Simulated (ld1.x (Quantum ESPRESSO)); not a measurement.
The numbers below are computed, except where a source is named.
**Hardness and transferability of assorted potentials**

Generated with ld1.x 7.5 (TM, RRKJ, ultrasoft, PAW), atompaw 4.2 or ONCVPSP 4.0.1. The cutoff is in Ry: for ld1.x and atompaw files where the sum of valence levels is converged to 10 mRy in a Bessel basis, for ONCV files where the hardest occupied wave has 1 mHa per electron of residual kinetic energy. The error is the largest all-electron minus pseudo excitation energy over each file’s own test configurations (ionisations up to +4, promotions, holes and added fractions of an electron), all of which were solved. The labels leave out finer settings (local radius, basis sizes, second energies), which also bear on the numbers. Spin-polarised tests are not counted. The rows are a selection from randomly drawn settings: files with unsolved tests, undetermined cutoffs or missed reference levels are left out.

A true bound ghost makes a file unfit for plane-wave use even where its test errors are small: the radial tests pick states by their node count and pass the ghost by.

| element | potential | cutoff (Ry) | largest error (meV) | bound ghosts |
| --- | --- | --- | --- | --- |
| C | ultrasoft, LDA (PZ), non-relativistic, rc 1.40/2.45/2.45 (spd), local smoothed, core correction yes, reference 2s2 2p0.5 | 10 | -40 | none |
| Ar | ultrasoft, Wu–Cohen, scalar-relativistic, rc 1.25/1.00/1.05 (spd), local smoothed, core correction yes, reference 3s2 3p5 | 45 | +46 | none |
| Ge | TM, PBEsol, scalar-relativistic, rc 1.90/2.20/2.30 (spd), local s, core correction no, reference 4s2 4p1 | 25 | +45 | none |
| Mo | TM, revPBE, scalar-relativistic, rc 2.60/4.20/1.60 (spd), local smoothed, core correction no, reference 4d5 5s0 5p0 | 40 | -323 | s, p |
| In | PAW, LDA (PZ), scalar-relativistic, rc 2.55/2.85 (sp), local smoothed, core correction yes, reference 5s2 5p1 | 6 | -241 | none |
| Pt | TM, LDA (PZ), non-relativistic, rc 2.10/2.85/2.30 (spd), local s, core correction no, reference 5d9.5 6s0.5 6p0 | 40 | -1134 | none |
| Np | TM semilocal, PBEsol, scalar-relativistic, rc 2.70/3.10/2.85/1.15 (spdf), local d, core correction yes, reference 5f4 6d1 7s2 7p0 | 140 | -324 | none |

Q: Fill in the row for Tc: TM, LDA (PZ), fully relativistic, rc 2.50/3.20/1.70 (spd), local smoothed, core correction no, reference 4d6 5s1 5p0.

A: cutoff 45 Ry, largest error -181 meV, bound ghosts: s.

Q: Fill in the row for Ne: PAW, BP86, scalar-relativistic, rc 0.60/1.00 (sp), local smoothed, core correction yes, reference 2s2 2p5.

A: cutoff 90 Ry, largest error -35 meV, bound ghosts: none.

Timing: 9 timed runs behind this needed 0.78 to 2.7 s of wall time each (median 1.3 s), on one thread (processor not recorded).
